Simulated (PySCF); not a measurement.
**C₆ coefficients of unlike pairs at UHF**

Calculated with PySCF 2.14 from the dipole response of each species, C₆(A,B) = (3/π) ∫ α_A(iu) α_B(iu) du, in atomic units, from isotropic polarisabilities. For ions this is the dispersion term alone; charge-induced terms of lower order in 1/R come first.

```json
{"species": "Ge⁺", "configuration": "[Ar] 3d10 4s2 4p1 (2P)", "basis": "def2-TZVPPD (7s5p5d1f)", "relativity": "none", "α (bohr³)": "21.18", "C₆ (like pair)": "127.3"}
{"species": "S", "configuration": "[Ne] 3s2 3p4 (3P)", "basis": "aug-cc-pV(T+d)Z with one added diffuse shell each of s, p, d, f type (7s6p5d3f)", "relativity": "none", "α (bohr³)": "19.15", "C₆ (like pair)": "130.4"}
{"species": "Cu³⁺", "configuration": "[Ar] 3d8 (3F)", "basis": "aug-cc-pVDZ-DK (7s6p4d2f)", "relativity": "spin-free X2C", "α (bohr³)": "1.406", "C₆ (like pair)": "3.205"}
{"species": "Fr", "configuration": "[Rn] 7s1 (2S)", "basis": "aug-cc-pwCVTZ-X2C (12s11p9d5f)", "relativity": "spin-free X2C", "α (bohr³)": "529.5", "C₆ (like pair)": "10640"}
```

(1) Estimate C₆ for Cu³⁺ with S.

No spin-orbit coupling is included.

The other pairs:

```
     pair     C₆
   S, Ge⁺  127.9
    Fr, S  778.4
Cu³⁺, Ge⁺  14.65
 Fr, Cu³⁺  70.74
  Fr, Ge⁺  824.3
```

Results:

(1) The integral gives 15.90. The combination rule 2 C_A C_B / (C_A α_B/α_A + C_B α_A/α_B) gives 15.70 and the geometric mean 20.44.
